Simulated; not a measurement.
One start relaxed at several levels (unnamed code in def2-TZVP with def2 ECPs; correlated levels with the program's default frozen cores; the program runs unrestricted): InH, multiplicity 3.

```xyz
2

In     0.5272     0.1699    -0.7840
H     -0.5272    -0.1699     0.7840
```
Charge 0, spin multiplicity 3.

CCSD(T) started from a stationary point reached with PBE0/def2-TZVP with def2 ECPs. Bonds are judged by distance (1.2 times the sum of covalent radii, 1.32 for bridging hydrogen, 1.5 where pieces are held stiffly; atoms across a flat four-ring of two O, N, S or halogen bridges, and doubly bridged s-block atoms, are not joined).

The multiplicity alone is fixed; the levels may sit in different spatial states.

| level | first stationary point | lowering from it (kcal/mol) | final structure | point group | In–H bonds (Å) | lowest mode (cm⁻¹) | rough cost (core-s, shared machine) |
|---|---|---|---|---|---|---|---|
| PBE | minimum | 0.0 | same bonds | C∞v | 1.802 | 1333 | 20 |
| r2SCAN | minimum | 0.0 | same bonds | C∞v | 1.771 | 1431 | 30 |
| B3LYP (VWN5) | minimum | 0.0 | same bonds | C∞v | 1.804 | 1320 | 40 |
| PBE0 | minimum | 0.0 | same bonds | C∞v | 1.774 | 1446 | 40 |
| CCSD(T) | minimum | 0.0 | same bonds | C∞v | 1.771 | 1480 | 300 (from a pre-relaxed start) |

Spin–orbit coupling is left out, which matters for heavy atoms.
PBE: At this level the state lies 47.8 kcal/mol above the end found at multiplicity 1.
PBE: At the end point <S²> = 2.00.
r2SCAN: At this level the state lies 43.6 kcal/mol above the end found at multiplicity 1.
r2SCAN, B3LYP (VWN5), PBE0: At the end point <S²> = 2.01.
B3LYP (VWN5): At this level the state lies 49.9 kcal/mol above the end found at multiplicity 1.
PBE0: At this level the state lies 45.8 kcal/mol above the end found at multiplicity 1.
CCSD(T): At this level the state lies 47.0 kcal/mol above the end found at multiplicity 1.
CCSD(T): At the end point <S²> of the reference = 2.02.
CCSD(T): Frozen orbitals beyond the core potentials: 4.
